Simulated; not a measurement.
def2 core potentials replace the inner electrons of Sn.

## Ge12Sn2H20 nanodot, form with Sn on one chosen set of sites (charge 0, multiplicity 1)

Computed with PBE-D3(BJ)/def2-SVP.

```
Property                                         Value
--------------------------------------  --------------
HOMO                                          -6.04 eV
dipole moment                                0.032 e·Å
LUMO                                          -1.82 eV
HOMO–LUMO gap                                  4.23 eV
vertical ionisation energy (Delta-SCF)         7.61 eV
total energy                            -25358.0735 Ha
```

```xyz
34

Sn    -2.2732     0.7320     0.7624
Ge    -0.7087    -0.7087     2.3249
Ge    -0.6558     2.2020    -0.7140
Sn     0.7320    -2.2732     0.7624
Ge     0.7325     0.7325    -2.1072
Ge     2.2020    -0.6558    -0.7140
Ge    -3.6702    -0.8388    -0.8275
Ge    -2.1518    -2.1517    -2.2320
Ge    -0.8388    -3.6702    -0.8275
Ge    -0.6807    -0.6807    -3.5283
Ge     0.7647     0.7646     3.6202
Ge     0.7612     3.5850     0.7297
Ge     2.1504     2.1504     2.1477
Ge     3.5850     0.7611     0.7297
H     -3.3086     1.7606     1.7085
H     -1.5706    -1.5706     3.3035
H     -1.4947     3.1161    -1.6636
H      1.7606    -3.3086     1.7085
H      1.6252     1.6252    -3.0300
H      3.1161    -1.4947    -1.6636
H     -4.5998     0.0231    -1.7329
H     -4.5758    -1.7950     0.0053
H     -2.9979    -2.9978    -3.2368
H      0.0231    -4.5998    -1.7329
H     -1.7951    -4.5758     0.0053
H      0.2245    -1.5535    -4.4480
H     -1.5535     0.2245    -4.4480
H     -0.0926     1.6873     4.5373
H      1.6873    -0.0926     4.5373
H     -0.1320     4.4984     1.6223
H      1.6774     4.5051    -0.1331
H      3.0544     3.0543     3.0451
H      4.4984    -0.1321     1.6223
H      4.5051     1.6773    -0.1330
```
